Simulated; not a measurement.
Reactions of AlBFH₄NS, SMILES `B[NH][Al]([F])[SH]`.

Computed with an electronic-structure code on PBE0-D4/def2-TZVP structures; ΔE is electronic, products minus reactants. CCSD(T)/CBS adds triple-zeta CCSD(T) − MP2 to the extrapolated MP2 energy (def2 sets, frozen cores). This one scheme is used for every species. For As, Ge outer-core shells are correlated without core-valence functions, which leaves a few kJ/mol of doubt a bond. Scalar relativity is left out up to krypton. Each species was taken in one conformer, which may not be the lowest. Close contacts that the SMILES don't draw, and that count in the energies: H···Al 2.02 Å in `B[NH][Al]([F])[SH]`.

| reaction | HF/CBS(def2) (eV) | CCSD/CBS(def2) (eV) | CCSD(T)/CBS(def2) (eV) |
| --- | --- | --- | --- |
| `B[NH][Al]([F])[SH]` + `CCN[SiH2]Cl` → `BN(CC)[SiH2]Cl` + `[NH2][Al]([F])[SH]` | -0.21 | -0.16 | -0.15 |
| `B[NH][Al]([F])[SH]` + `[OH][Al]([OH])[F]` → `B[O][Al]([OH])[F]` + `[NH2][Al]([F])[SH]` | -0.52 | -0.20 | -0.15 |
| `B[NH][Al]([F])[SH]` + `N=C[SiH3]` → `N=[CH][Al]([F])[SH]` + `BN[SiH3]` | 0.07 | 0.19 | 0.20 |
| `B[NH][Al]([F])[SH]` + H₂S → `[F][Al]([SH])[SH]` + `BN` | -0.54 | -0.43 | -0.42 |
| `B[NH][Al]([F])[SH]` + `S[CH2][GeH3]` → `BS[CH2][GeH3]` + `[NH2][Al]([F])[SH]` | 0.13 | 0.16 | 0.15 |
| `B[NH][Al]([F])[SH]` + `OC[AsH2]` → `B[AsH]CO` + `[NH2][Al]([F])[SH]` | 0.90 | 0.96 | 0.99 |
| `B[NH][Al]([F])[SH]` + CH₃NH₂ → `BNC` + `[NH2][Al]([F])[SH]` | -0.47 | -0.37 | -0.35 |
| `B[NH][Al]([F])[SH]` + `C=C(N)O` → `BOC(=C)N` + `[NH2][Al]([F])[SH]` | -0.18 | -0.04 | -0.02 |
| `B[NH][Al]([F])[SH]` + H₂ → `[F][AlH][SH]` + `BN` | 0.18 | 0.47 | 0.53 |

Largest T1 diagnostic: 0.014, for `BOC(=C)N`.

Wall-clock times of runs on species here (2 to 15 atoms): PBE0-D4/def2-TZVP relaxation (22 runs), 0.15 to 66 s each on 2 to 4 threads, plus one NVIDIA H100 GPU for one of the runs; PBE0-D4/def2-TZVP vibrational analysis (19 runs), 0.15 s to 3.1 min each on 2 to 4 threads. They ran on various AMD EPYC, Arm Neoverse and Intel Xeon processors (where recorded). Some hosts and some GPUs were shared with other jobs. The program was a development build.
